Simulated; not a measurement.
Reaction (formal exchange of groups at a C–Ge bond): `[CH3][Ge]([OH])([OH])[SiH3]` + `BC(O)[SiH3]` → `BC(O)[SiH2]C` + `[OH][GeH]([OH])[SiH3]`

Gas-phase electronic energies from the program, PBE0-D4/def2-TZVP geometries. CBS: MP2 limit from def2 TZ/QZ plus the TZ coupled-cluster correction, frozen cores. Functionals use def2-TZVPP. B3LYP here is the variant with VWN-RPA as its local correlation; programs differ in this. For Ge outer-core shells are correlated without core-valence functions, which leaves a few kJ/mol of doubt a bond. Scalar relativity is left out up to krypton. One conformer a species, not always the lowest.

```json
{"level": "r2SCAN-D4", "ΔE (kcal/mol)": "0.3"}
{"level": "B3LYP-D4", "ΔE (kcal/mol)": "0.6"}
{"level": "ωB97M-V", "ΔE (kcal/mol)": "0.5"}
{"level": "r2SCAN", "ΔE (kcal/mol)": "0.4"}
```

Question: What does CCSD(T)/CBS give? (Estimate.)

Answer: Computed: +1.4 kcal/mol. The listed levels differ from it by -1.1, -0.8, -0.9, -1.0 kcal/mol.

Largest T1 diagnostic among the species: 0.013.

In def2-TZVPP, CCSD(T) changes the Hartree–Fock value by +1.1 kcal/mol (the triples alone add +0.1 kcal/mol) and MP2 changes it by +1.2 kcal/mol.

CCSD(T)/CBS has its own doubt, a few kJ/mol and more with outer-core shells, so smaller differences from it don't rank the levels.

Wall-clock times of runs on species here: CCSD(T)/def2-TZVPP single point (4 runs), 5.5 s to 7.9 min each. They ran on 2 to 4 threads of various AMD EPYC, Arm Neoverse and Intel Xeon processors, plus one NVIDIA H100 GPU for one of the runs. Shared hosts and GPUs; development build.
